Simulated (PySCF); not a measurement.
**Spinor energies of Rf⁶³⁺ (rutherfordium, charge +63)**

Start: [Kr] 4d5; 4d3/2 filled at m_j = -3/2, -1/2, +1/2, +3/2; 4d5/2 filled at m_j = +5/2. Calculated with PySCF 2.14 in an uncontracted even-tempered set (15 s from 12 bohr⁻², ratio 2.8; 14 p from 15 bohr⁻², ratio 2.8; 9 d from 15 bohr⁻², ratio 2.8; 3 f from 58 bohr⁻², ratio 3): generalised Hartree-Fock with the X2C-1e Hamiltonian and a Gaussian nucleus; one run each with spin-orbit coupling (SO) switched off, then screened by Boettger's factors.

```
spinor shell  electrons  ε, spin-free (eV)  ε, screened SO (eV)  weight of nominal j (screened SO)  rms radius, screened SO (bohr)
       1s1/2          2          -161686.7            -161497.4                              1.000                          0.0125
       2s1/2          2           -34965.1             -34899.5                              1.000                          0.0508
       2p1/2          2           -28466.8             -33914.8                              1.000                          0.0420
       2p3/2          4           -28466.8             -26726.6                              1.000                          0.0532
       3s1/2          2           -11905.8             -11880.8                              1.000                           0.129
       3p1/2          2           -10111.2             -11438.7                              1.000                           0.122
       3p3/2          4           -10111.2              -9662.8                              1.000                           0.143
       3d3/2          4            -8824.2              -9018.4                              1.000                           0.123
       3d5/2          6            -8824.2              -8675.2                              1.000                           0.128
       4s1/2          2            -5474.6              -5465.0                              1.000                           0.271
       4p1/2          2            -4830.2              -5285.7                              1.000                           0.264
       4d3/2          4            -4349.8              -4402.5                              0.999                           0.281
       4d5/2          1            -4349.8              -4286.7                              1.000                           0.290
```

Task: Where does 4p3/2 lie, and what is the 4p spin-orbit splitting (screened SO)?

Result: At -4672.3 eV, 613.43 eV above 4p1/2.

```json
{"quantity": "E (hartree)", "spin-free": "-35168.83696", "screened SO": "-35383.16663"}
{"quantity": "M_J", "spin-free": "5/2", "screened SO": "5/2"}
{"quantity": "⟨J²⟩", "spin-free": "8.750", "screened SO": "8.751"}
{"quantity": "⟨L²⟩", "spin-free": "0.000", "screened SO": "7.584"}
{"quantity": "⟨S²⟩", "spin-free": "8.750", "screened SO": "2.873"}
```

Each row is a mean over spinors that exchange with the open shell spreads, by up to 22.949 eV (4p3/2).

Breit and QED terms are absent; they matter most for the inner s and p1/2 levels.

Densities and radii are taken from the X2C orbitals without a picture-change correction, which distorts them close to the nucleus.

Without spin-orbit coupling the j labels of p, d and f shells carry no meaning; the spin-free column gives the mean over the occupied spinors of each nl shell.

Run times: of two timed runs behind this, the shorter needed 8.2 s of wall time and the longer 18 s, on one thread of Intel Xeon Platinum 8375C. The hosts were shared, so the times are rough. Work shared with other runs, such as the integrals, isn't counted.
